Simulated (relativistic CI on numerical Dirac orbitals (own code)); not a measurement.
Computed by Dirac-Coulomb-Breit CI, KLI orbitals optimised for each configuration, model QED (radiative potential, 1s self-energy scaled to tabulated hydrogen-like ionisation energies), valence Slater integrals scaled by 0.85, P86 correlation estimate, and configurations built on the next ion tied to the tabulated ionisation energy (semi-empirical) (own radial code, finite nucleus).

CI space (outside the closed core [Xe] 4f14 5d10): 6s²6p², 6s²6p6d, 6s²6p7s, 6s²6p7p, 6s²6p7d, 6s²6p8s, 6s²6p6f, 6s²6p7f, 6s6p³, 6p⁴, 6s²6d², 6s6p²6d, 6s²5f², 6s²6p5f, 6s6p²6f, 6s²6f², 6s²6p8p, 6s²5f6d, 6s²5g², 6p²6d², 6s²6p8d, 6s²6p5g, 6s6p²7s, 6s²6p8f. Levels of other configurations are missing.

Configurations that consist of the next ion and one excited electron were tied to the tabulated ionisation energy; Rydberg ones are usually within 1,000 to 3,000 cm⁻¹ and the lowest ones within about 6,000 (9,000 in d shells), while levels on excited terms of the next ion carry the error of that term, and the other configurations can be misplaced by 10,000 cm⁻¹ or more. Rates follow the energies as ν³ (E1, M1) or ν⁵ (E2), so rates, branching and lifetimes can be off by large factors. The fine structure of a lone outer electron comes out too small, for d and f at times inverted, and misplaced configurations move strength between like terms.

Outline of the computed level scheme of At IV. Lowest level of each configuration: 6s²6p² ³P0 at 0.0000 eV; 6s6p³ ⁵S°2 at 14.0895 eV; 6s²6p6d ³F°2 at 17.0866 eV; 6s²6p7s ³P°0 at 18.0223 eV; 6s²6p7p ³D1 at 21.4140 eV; 6s²6p5f ³G3 at 22.1846 eV.

Some strong electric-dipole decays among the lowest 45 levels: 6s²6p6d ³D°1 → 6s²6p² ³P0 (2.1e+10 s⁻¹); 6s²6p6d ³D°2 → 6s²6p² ¹D2 (1.9e+10 s⁻¹); 6s²6p6d ³P°0 → 6s²6p² ³P1 (1.7e+10 s⁻¹); 6s²6p6d ³P°1 → 6s²6p² ³P1 (1.6e+10 s⁻¹); 6s²6p6d ¹F°3 → 6s²6p² ³P2 (1.6e+10 s⁻¹); 6s²6p6d ³D°3 → 6s²6p² ¹D2 (1.5e+10 s⁻¹); 6s²6p7s ¹P°1 → 6s²6p² ¹D2 (1.0e+10 s⁻¹); 6s²6p6d ³D°2 → 6s²6p² ³P1 (7.3e+09 s⁻¹).

Rates of lines that live on the mixing of spin multiplicities can be off by large factors.

LS names give the leading component of a level, which can be under half, so a name can repeat, a term be missing and a line seem to break the LS rules.

The calculation behind this needed 5.8 s of wall time on one thread (processor not recorded).
